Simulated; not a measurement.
Reactions of C3H8BNSi (`BC1(C)[SiH2]C1=N`).

Isolated molecules relaxed with PBE0-D4/def2-TZVP; ΔE leaves out vibrations. CBS: MP2 limit from def2 TZ/QZ plus the TZ coupled-cluster correction, frozen cores. This one scheme is used for every species, atoms too. Open shells (•) are unrestricted, without spin–orbit coupling. Spin–orbit coupling would lower the free atoms: a little for B, C, Si. Each species was taken in one conformer, which may not be the lowest.

```tsv
reaction	MP2/CBS(def2) (kcal/mol)
`BC1(C)[SiH2]C1=N` → `BC(C)([SiH3])C#N`	-30.3
`BC1(C)[SiH2]C1=N` → B• + 3 C• + 8 H• + N• + Si•	1279.9
`BC1(C)[SiH2]C1=N` → `BC(=C)N1C[SiH2]1`	-0.3
`BC1(C)[SiH2]C1=N` → `BC1=NC([SiH3])C1`	5.3
```

(1) Give the CCSD(T)/CBS values in the same order. (Best estimate.)

Largest T1 diagnostic: 0.014, for B•.

Answers

(1) The calculation gave: -29.3, 1259.0, -0.6, 3.5 kcal/mol.

Wall-clock time of a run on species here: PBE0-D4/def2-TZVP vibrational analysis, 6.5 min. It ran on 4 threads (processor not recorded). Development build of the program.
